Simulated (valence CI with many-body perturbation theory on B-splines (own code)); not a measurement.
## E1 line list for Lr⁸⁷⁺

Level of theory: configuration interaction combined with many-body perturbation theory (CI+MBPT): six valence electrons over a frozen Dirac-Fock core [Ne], a basis of 9 s, 9 p, 8 d, 6 f, 3 g, 1 h functions for each j, with the one-electron correlation potential Σ1, the two-electron term Σ2, the three-electron term Σ3, Breit, model QED; selected CI, second order for the rest, scaled by the run's own slope (own B-spline code, finite nucleus).

No measured spectrum was set against this ion. As an estimate, large intervals hold to a few tenths of a per cent, small ones and those within an open d or f shell to about a per cent. Among the levels kept, up to 1400 cm⁻¹ of a level comes from second order outside the variational space, and about a tenth of that is noise between levels of different J, which matters for small intervals.

Lines 51 to 100 of 189 in falling wavelength, among levels below 2623.7 eV, chosen from the strongest by gf and those to the six lowest levels. Wavelengths and rates use the calculated energies. Electric multipoles are in the length gauge with retardation, E1 and E2 with the static RPA response of the core. Weak lines are less certain than strong ones. Lines between different terms over intervals too small for the method are left out, as are lines whose strength nearly cancels. The highest levels of a list are the least certain.

Levels are named by their leading jj configuration (3d3/2^4 stands for four electrons in 3d with j = 3/2), which in mixed levels can hold well under half, so a name can repeat and another be missing. Letters in brackets count levels of one name in rising energy.

```csv
λ vac (nm),Upper,Lower,A (s⁻¹),S (a.u.) with core polarisation,S without
3.582,(3s^2 3p1/2 3p3/2^2 3d3/2) J=1 [b],(3s^2 3p1/2 3p3/2^3) J=2,1.14e+11,7.75e-03,7.84e-03
3.581,(3s 3p1/2^2 3p3/2^2 3d3/2) J=1 [a],(3s 3p1/2^2 3p3/2^3) J=2,5.88e+10,4.00e-03,4.04e-03
3.580,(3s^2 3p1/2^2 3p3/2 3d3/2) J=1,(3s^2 3p1/2^2 3p3/2^2) J=0,1.47e+10,1.00e-03,1.01e-03
3.563,(3s^2 3p1/2^2 3d3/2 3d5/2) J=3,(3s^2 3p1/2^2 3p3/2 3d5/2) J=3,8.54e+09,1.34e-03,1.35e-03
3.560,(3s 3p1/2^2 3p3/2^2 3d3/2) J=2 [c],(3s^2 3p1/2 3p3/2^2 3d3/2) J=3 [b],1.95e+10,2.17e-03,2.19e-03
3.559,(3s^2 3p1/2 3p3/2^2 3d3/2) J=0,(3s^2 3p1/2 3p3/2^3) J=1,3.99e+10,8.88e-04,8.97e-04
3.544,(3s 3p1/2^2 3p3/2^2 3d3/2) J=1 [b],(3s^2 3p1/2 3p3/2^2 3d3/2) J=0,3.89e+10,2.56e-03,2.59e-03
3.530,(3s^2 3p1/2 3p3/2 3d3/2^2) J=3 [a],(3s^2 3p1/2 3p3/2^2 3d3/2) J=4,1.27e+11,1.93e-02,1.95e-02
3.520,(3s 3p1/2^2 3p3/2^2 3d3/2) J=1 [b],(3s^2 3p1/2 3p3/2^2 3d3/2) J=2 [a],4.05e+10,2.62e-03,2.65e-03
3.488,(3s^2 3p1/2^2 3d3/2 3d5/2) J=1,(3s^2 3p1/2^2 3p3/2 3d5/2) J=1,7.56e+09,4.75e-04,4.80e-04
3.485,(3s 3p1/2^2 3p3/2^2 3d3/2) J=3,(3s 3p1/2^2 3p3/2^3) J=2,2.68e+10,3.92e-03,3.96e-03
3.483,(3s^2 3p1/2 3p3/2 3d3/2^2) J=1,(3s^2 3p1/2 3p3/2^2 3d3/2) J=1 [b],3.27e+10,2.04e-03,2.06e-03
3.476,(3s^2 3p1/2 3p3/2 3d3/2^2) J=2,(3s^2 3p1/2 3p3/2^2 3d3/2) J=2 [a],6.89e+09,7.14e-04,7.22e-04
3.469,(3s 3p1/2^2 3p3/2^2 3d3/2) J=0,(3s^2 3p1/2 3p3/2^2 3d3/2) J=1 [b],2.18e+11,4.49e-03,4.54e-03
3.418,(3s^2 3p1/2^2 3p3/2 3d3/2) J=2,(3s^2 3p1/2^2 3p3/2^2) J=2,2.23e+10,2.20e-03,2.22e-03
3.402,(3s^2 3p1/2^2 3d3/2 3d5/2) J=2,(3s^2 3p1/2^2 3p3/2 3d5/2) J=3,1.64e+10,1.59e-03,1.61e-03
3.401,(3s 3p1/2^2 3p3/2^2 3d3/2) J=1 [b],(3s^2 3p1/2 3p3/2^2 3d3/2) J=1 [a],1.74e+10,1.02e-03,1.03e-03
3.401,(3s^2 3p1/2^2 3d3/2^2) J=2,(3s^2 3p1/2^2 3p3/2 3d3/2) J=1,2.15e+10,2.09e-03,2.11e-03
3.398,(3s 3p1/2^2 3p3/2^2 3d3/2) J=1 [c],(3s^2 3p1/2 3p3/2^2 3d3/2) J=2 [b],1.59e+10,9.22e-04,9.35e-04
3.394,(3s^2 3p1/2^2 3d3/2^2) J=2,(3s^2 3p1/2^2 3p3/2 3d3/2) J=3,1.85e+10,1.79e-03,1.80e-03
3.385,(3s^2 3p1/2 3p3/2 3d3/2^2) J=1,(3s^2 3p1/2 3p3/2^2 3d3/2) J=0,5.09e+09,2.92e-04,2.95e-04
3.363,(3s^2 3p1/2 3p3/2 3d3/2^2) J=1,(3s^2 3p1/2 3p3/2^2 3d3/2) J=2 [a],4.00e+09,2.25e-04,2.27e-04
3.355,(3s^2 3p1/2^2 3d3/2 3d5/2) J=4,(3s^2 3p1/2^2 3p3/2 3d5/2) J=3,9.25e+09,1.55e-03,1.56e-03
3.354,(3s 3p1/2^2 3p3/2^2 3d3/2) J=2 [b],(3s^2 3p1/2 3p3/2^2 3d3/2) J=1 [b],1.11e+10,1.03e-03,1.04e-03
3.340,(3s 3p1/2^2 3p3/2^2 3d3/2) J=2 [c],(3s^2 3p1/2 3p3/2^2 3d3/2) J=2 [b],9.04e+09,8.32e-04,8.43e-04
3.334,(3s 3p1/2^2 3p3/2^2 3d3/2) J=2 [b],(3s^2 3p1/2 3p3/2^2 3d3/2) J=3 [a],2.04e+10,1.87e-03,1.89e-03
3.318,(3s^2 3p1/2^2 3d3/2 3d5/2) J=3,(3s^2 3p1/2^2 3p3/2 3d5/2) J=2,1.59e+10,2.00e-03,2.02e-03
3.302,(3s^2 3p1/2 3p3/2 3d3/2^2) J=3 [b],(3s^2 3p1/2 3p3/2^2 3d3/2) J=4,9.43e+09,1.17e-03,1.19e-03
3.301,(3s^2 3p1/2 3p3/2 3d3/2^2) J=4,(3s^2 3p1/2 3p3/2^2 3d3/2) J=4,1.22e+10,1.95e-03,1.97e-03
3.296,(3s^2 3p1/2^2 3p3/2 3d3/2) J=3,(3s^2 3p1/2^2 3p3/2^2) J=2,8.96e+09,1.11e-03,1.12e-03
3.290,(3s^2 3p1/2 3p3/2^2 3d3/2) J=2 [b],(3s^2 3p1/2 3p3/2^3) J=2,1.27e+10,1.11e-03,1.13e-03
3.289,(3s^2 3p1/2^2 3p3/2 3d3/2) J=1,(3s^2 3p1/2^2 3p3/2^2) J=2,3.51e+10,1.85e-03,1.87e-03
3.274,(3s^2 3p1/2^2 3d3/2^2) J=2,(3s^2 3p1/2^2 3p3/2 3d3/2) J=2,2.61e+10,2.26e-03,2.28e-03
3.227,(3s^2 3p1/2 3p3/2 3d3/2^2) J=4,(3s^2 3p1/2 3p3/2^2 3d3/2) J=3 [a],8.88e+09,1.33e-03,1.34e-03
3.218,(3s^2 3p1/2 3p3/2 3d3/2^2) J=2,(3s 3p1/2^2 3p3/2^3) J=2,3.22e+09,2.64e-04,2.67e-04
3.195,(3s^2 3p1/2^2 3d3/2 3d5/2) J=3,(3s^2 3p1/2^2 3p3/2 3d5/2) J=4,1.22e+10,1.37e-03,1.39e-03
3.142,(3s^2 3p1/2 3p3/2 3d3/2^2) J=3 [b],(3s^2 3p1/2 3p3/2^2 3d3/2) J=2 [a],1.12e+10,1.20e-03,1.21e-03
3.134,(3s 3p1/2^2 3p3/2^2 3d3/2) J=1 [c],(3s^2 3p1/2 3p3/2^2 3d3/2) J=1 [b],1.57e+10,7.14e-04,7.21e-04
3.107,(3s^2 3p1/2 3p3/2 3d3/2^2) J=3 [a],(3s 3p1/2^2 3p3/2^3) J=2,3.33e+09,3.46e-04,3.49e-04
3.101,(3s^2 3p1/2^2 3d3/2 3d5/2) J=1,(3s^2 3p1/2^2 3p3/2 3d5/2) J=2,2.85e+10,1.26e-03,1.27e-03
3.101,(3s^2 3p1/2 3p3/2^2 3d3/2) J=3 [b],(3s^2 3p1/2 3p3/2^3) J=2,4.57e+09,4.71e-04,4.76e-04
3.068,(3s 3p1/2^2 3p3/2^2 3d3/2) J=2 [c],(3s^2 3p1/2 3p3/2^2 3d3/2) J=3 [a],4.07e+10,2.90e-03,2.94e-03
3.063,(3s^2 3p1/2^2 3d3/2^2) J=0,(3s^2 3p1/2^2 3p3/2 3d3/2) J=1,9.17e+10,1.30e-03,1.31e-03
3.036,(3s 3p1/2^2 3p3/2^2 3d3/2) J=1 [c],(3s^2 3p1/2 3p3/2^2 3d3/2) J=2 [a],3.00e+10,1.24e-03,1.26e-03
3.026,(3s^2 3p1/2^2 3d3/2 3d5/2) J=4,(3s^2 3p1/2^2 3p3/2 3d5/2) J=4,3.81e+10,4.69e-03,4.73e-03
3.017,(3s 3p1/2^2 3p3/2^2 3d3/2) J=2 [b],(3s 3p1/2^2 3p3/2^3) J=2,6.88e+09,4.66e-04,4.71e-04
2.990,(3s 3p1/2^2 3p3/2^2 3d3/2) J=2 [c],(3s^2 3p1/2 3p3/2^2 3d3/2) J=2 [a],6.95e+09,4.59e-04,4.63e-04
2.974,(3s^2 3p1/2 3p3/2^2 3d3/2) J=2 [c],(3s^2 3p1/2 3p3/2^3) J=2,6.70e+09,4.35e-04,4.41e-04
2.816,(3s^2 3p1/2 3p3/2^2 3d3/2) J=1 [c],(3s^2 3p1/2 3p3/2^3) J=1,2.16e+10,7.14e-04,7.22e-04
2.753,(3s^2 3p1/2 3p3/2^2 3d3/2) J=1 [d],(3s^2 3p1/2 3p3/2^3) J=2,1.10e+10,3.40e-04,3.46e-04
```

The run behind this needed 8.7 min on one thread of Intel Xeon at 2.3 GHz. The host was shared with other jobs, which can slow a run.
